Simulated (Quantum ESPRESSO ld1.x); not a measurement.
Po29+, configuration [Kr] 4d10 4f9. Method: Dirac Kohn-Sham, BLYP, spin-unpolarised, spherical densities, point nucleus; open shells are shared between the two j in proportion to 2j + 1; computed with ld1.x of Quantum ESPRESSO 7.5.

Unscreened Slater integrals over Kohn-Sham orbitals (hartree). Large and small components are both included. Empty in this configuration: 5p1/2, 5p3/2, 5s1/2.

F0(5p3/2,5p3/2): 1.2016
F2(5p3/2,5p3/2): 0.64340
F0(5p3/2,5p1/2): 1.2373
G2(5p3/2,5p1/2): 0.64043
F0(5p3/2,5s1/2): 1.2490
G1(5p3/2,5s1/2): 0.82408
F0(5p3/2,4f7/2): 1.4651
F2(5p3/2,4f7/2): 0.49096
G2(5p3/2,4f7/2): 0.14657
G4(5p3/2,4f7/2): 0.13954
F0(5p3/2,4f5/2): 1.4681
F2(5p3/2,4f5/2): 0.48732
G2(5p3/2,4f5/2): 0.14448
G4(5p3/2,4f5/2): 0.13764
F0(5p1/2,5p1/2): 1.2786
F0(5p1/2,5s1/2): 1.2919
G1(5p1/2,5s1/2): 0.88967
F0(5p1/2,4f7/2): 1.5396
G4(5p1/2,4f7/2): 0.16440
F0(5p1/2,4f5/2): 1.5429
G2(5p1/2,4f5/2): 0.17506
F0(5s1/2,5s1/2): 1.3061
F0(5s1/2,4f7/2): 1.5638
G3(5s1/2,4f7/2): 0.18043
F0(5s1/2,4f5/2): 1.5672
G3(5s1/2,4f5/2): 0.17755
F0(4f7/2,4f7/2): 2.3700
F2(4f7/2,4f7/2): 1.2410
F4(4f7/2,4f7/2): 0.80608
F6(4f7/2,4f7/2): 0.58849
F0(4f7/2,4f5/2): 2.3824
F2(4f7/2,4f5/2): 1.2459
F4(4f7/2,4f5/2): 0.80883
G2(4f7/2,4f5/2): 1.2365
G4(4f7/2,4f5/2): 0.80303
G6(4f7/2,4f5/2): 0.58623
F0(4f5/2,4f5/2): 2.3951
F2(4f5/2,4f5/2): 1.2510
F4(4f5/2,4f5/2): 0.81184

The run behind this needed 1.1 s (wall time) on one thread (processor not recorded).
